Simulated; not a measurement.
Family: bis(dithiolene) complexes. All species are isolated molecules in the gas phase. Each species was relaxed from one start; no search for lower structures was made at this level. Multiplicities of some members were assumed. In the def2 sets, heavy atoms carry core potentials.

Calculation: r2SCAN-D4/def2-SVPD // r2SCAN-D4/def2-SVP run with an electronic-structure code.

| species | LUMO (eV) | coordination number | HOMO (eV) |
|---|---|---|---|
| [Au(mnt)2]- | -1.73 | 4 | -2.87 |
| [Pt(mnt)2] | -6.40 | 4 | -7.46 |
| [Ni(edt)2] | -4.69 | 4 | -5.93 |
| [Au(edt)2]- | – | 4 | -0.70 |
